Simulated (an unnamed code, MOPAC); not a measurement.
Si29H32(Br)4 nanodot, groups spread as far apart as possible, neutral singlet in the gas phase. The geometry has D2d symmetry (within 0.05 Å) and had no frequency check at the DFT level, so a distortion to lower symmetry isn't ruled out.

Z-matrix (Å, degrees):
```
Si
Si 1 2.3501
Si 1 2.3501 2 109.90
Si 1 2.3501 2 109.90 3 -119.49
Si 1 2.3501 2 108.63 4 -120.26
Si 2 2.3520 1 108.01 3 59.74
Br 6 2.2756 2 106.77 1 -180.00
Si 3 2.3520 1 108.01 2 59.74
Br 8 2.2756 3 106.77 1 180.00
Si 4 2.3520 1 108.01 2 -59.74
Br 10 2.2756 4 106.77 1 180.00
Si 5 2.3520 1 108.01 2 180.00
Br 12 2.2756 5 106.77 1 180.00
Si 10 2.3570 11 109.12 4 123.47
H 14 1.5018 10 112.10 11 -49.37
H 14 1.5095 15 108.57 10 -117.72
Si 6 2.3570 7 109.12 2 123.47
H 17 1.5018 6 112.10 7 -49.37
H 17 1.5095 18 108.57 15 178.67
Si 12 2.3570 13 109.12 5 -123.47
H 20 1.5018 12 112.10 13 49.37
H 20 1.5095 21 108.57 12 117.72
Si 12 2.3570 13 109.12 5 123.47
H 23 1.5018 12 112.10 13 -49.37
H 23 1.5095 24 108.57 12 -117.72
Si 8 2.3570 9 109.12 3 -123.47
H 26 1.5018 8 112.10 9 49.37
H 26 1.5095 27 108.57 8 117.72
Si 8 2.3570 9 109.12 3 123.47
H 29 1.5018 8 112.10 9 -49.37
H 29 1.5095 30 108.57 24 178.67
Si 10 2.3570 11 109.12 4 -123.47
H 32 1.5018 10 112.10 11 49.37
H 32 1.5095 33 108.57 21 -178.67
Si 6 2.3570 7 109.12 2 -123.47
H 35 1.5018 6 112.10 7 49.37
H 35 1.5095 36 108.57 27 -178.67
Si 5 2.3572 1 110.04 2 -60.51
H 38 1.5099 5 108.83 1 -179.78
Si 3 2.3572 1 110.04 2 179.23
H 40 1.5099 3 108.83 1 -179.78
Si 5 2.3572 1 110.04 2 60.51
H 42 1.5099 5 108.83 1 179.78
Si 3 2.3572 1 110.04 2 -59.74
H 44 1.5099 3 108.83 1 179.78
Si 2 2.3572 1 110.04 3 179.23
H 46 1.5099 2 108.83 1 -179.78
Si 4 2.3572 1 110.04 2 -179.23
H 48 1.5099 4 108.83 1 179.78
Si 4 2.3572 1 110.04 2 59.74
H 50 1.5099 4 108.83 1 -179.78
Si 2 2.3572 1 110.04 3 -59.74
H 52 1.5099 2 108.83 1 179.78
Si 50 2.3607 51 110.08 4 123.22
H 54 1.5033 50 112.32 51 -49.45
H 54 1.5107 55 108.05 50 -117.96
Si 42 2.3607 43 110.08 5 -123.22
H 57 1.5033 42 112.32 43 49.45
H 57 1.5107 58 108.05 42 117.96
Si 48 2.3607 49 110.08 4 -123.22
H 60 1.5033 48 112.32 49 49.45
H 60 1.5107 61 108.05 55 180.00
Si 38 2.3607 39 110.08 5 123.22
H 63 1.5033 38 112.32 39 -49.45
H 63 1.5107 64 108.05 58 180.00
```
Charge 0, spin multiplicity 1.

All levels are single points at this geometry (PBE-D3(BJ)/def2-SVP); Pople sets use spherical d functions. Orbital energies aren't observables, and empty levels follow the basis.

```json
[
 {"level": "PBE-D3(BJ)/def2-SVP in the unnamed code", "HOMO (eV)": "-6.26", "LUMO (eV)": "-2.81", "gap (eV)": "3.46", "dipole (D)": "0.00", "vertical IE, Delta-SCF (eV)": "7.55"},
 {"level": "PBE0-D3(BJ)/def2-SVP in the unnamed code", "HOMO (eV)": "-7.28", "LUMO (eV)": "-2.20", "gap (eV)": "5.08", "dipole (D)": "0.00", "vertical IE, Delta-SCF (eV)": "–"},
 {"level": "AM1 in MOPAC", "HOMO (eV)": "-9.87", "LUMO (eV)": "-2.23", "gap (eV)": "7.65", "dipole (D)": "0.00", "vertical IE, Delta-SCF (eV)": "–"},
 {"level": "PM3 in MOPAC", "HOMO (eV)": "-8.83", "LUMO (eV)": "-3.32", "gap (eV)": "5.50", "dipole (D)": "0.00", "vertical IE, Delta-SCF (eV)": "–"},
 {"level": "PM6 in MOPAC", "HOMO (eV)": "-8.59", "LUMO (eV)": "-2.93", "gap (eV)": "5.66", "dipole (D)": "0.00", "vertical IE, Delta-SCF (eV)": "–"},
 {"level": "PM7 in MOPAC", "HOMO (eV)": "-9.57", "LUMO (eV)": "-1.21", "gap (eV)": "8.36", "dipole (D)": "0.00", "vertical IE, Delta-SCF (eV)": "–"}
]
```

The unnamed code is a quantum-chemistry and plane-wave program.
